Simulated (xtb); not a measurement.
xtb was given this input:
```
$ xtb mol.xyz --gfn 2 --chrg 2 --uhf 2 --json

# file mol.xyz
7

F      1.10914278    -1.83390655    -0.26079841
Se     0.02452152    -0.00240968    -0.04108596
F      1.47453512     1.55844914    -0.24167999
F     -1.20518541    -1.08465898     0.44499506
F     -1.22685075     0.14212501    -1.77089370
F      0.70282702    -0.08429687     1.52509206
F     -0.94710561     1.31139148     0.45849858
```

**Question.** What is the computed partial charges in atom order (GFN2-xTB run with xtb)?

**Answer.** F1 0.18, Se2 1.29, F3 0.18, F4 0.06, F5 0.18, F6 0.06, F7 0.06

**Question.** Estimate the total energy that GFN2-xTB returns for this input.

**Answer.** -29.840039 Ha
